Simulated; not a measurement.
Reaction (substitution at a C–O bond): `CO[SiH](N)F` + `C#C[SeH]` → `C#C[Se]C` + `N[SiH](O)F`

Program: an electronic-structure code. Geometries: PBE0-D4/def2-TZVP. ΔE: electronic, gas phase. CCSD(T)/CBS is the MP2 limit (def2-TZVPP, def2-QZVPP) plus CCSD(T) − MP2 in def2-TZVPP, frozen cores. This one scheme is used for every species. DFT in def2-TZVPP. For Se outer-core shells are correlated without core-valence functions, which leaves a few kJ/mol of doubt a bond. Scalar relativity is left out up to krypton. One conformer a species, not always the lowest.

| level | ΔE (kcal/mol) | difference from CCSD(T)/CBS |
| --- | --- | --- |
| PBE-D4 | -15.3 | 0.5 |
| r2SCAN0-D4 | -15.1 | 0.7 |
| BHLYP-D4 | -13.5 | 2.3 |
| PBE-QIDH | -15.9 | -0.1 |
| PBE0 | -15.0 | 0.8 |
| BHLYP | -13.3 | 2.5 |
| HF/def2-QZVPP | -12.0 | 3.8 |
| SCS-MP2/def2-QZVPP | -16.2 | -0.4 |
| MP2/CBS(def2) | -18.0 | -2.2 |
| CCSD/CBS(def2) | -15.2 | 0.6 |
| CCSD(T)/CBS | -15.8 | 0 |

Task: What do rigid-rotor, harmonic-oscillator terms from PBE0-D4/def2-TZVP frequencies (298.15 K, 1 bar) make of the CCSD(T)/CBS value? (Estimate.)

Result: the program gave: ΔZPE = +1.3 kcal/mol, ΔH = -14.9 kcal/mol, ΔS = -7 J/(mol·K), ΔG = -14.3 kcal/mol.

Largest T1 diagnostic among the species: 0.011.

Leaving LDA and LC-ωPBE aside and taking each functional with its dispersion term where it has one, the values, not all of them listed here, spread over 2.9 kcal/mol, from PBE-QIDH to CAM-B3LYP-D4. LDA lies +1.2 kcal/mol from PBE without D4. In def2-TZVPP, CCSD(T) changes the Hartree–Fock value by −3.3 kcal/mol (the triples alone add −0.6 kcal/mol) and MP2 changes it by −5.5 kcal/mol. At CCSD(T), def2-SVP lies +6.6 kcal/mol from the extrapolated value and def2-TZVPP +0.4 kcal/mol.

CCSD(T)/CBS has its own doubt, a few kJ/mol and more with outer-core shells, so smaller differences from it don't rank the levels.

Wall-clock times of runs on species here (5 to 11 atoms): PBE0-D4/def2-TZVPP single point (4 runs), 1.5 to 3.5 s each; BHLYP-D4/def2-TZVPP single point (4 runs), 1.6 to 3.7 s each; CCSD(T)/def2-SVP single point (4 runs), 1.8 to 6 s each; r2SCAN0-D4/def2-TZVPP single point (4 runs), 2.4 to 6 s each; PBE0-D4/def2-TZVP relaxation (4 runs), 9 to 38 s each; PBE0-D4/def2-TZVP vibrational analysis (4 runs), 39 s to 2.3 min each. They ran on 2 to 4 threads of various AMD EPYC and Arm Neoverse processors (where recorded). Some hosts were shared, and the program was a development build.
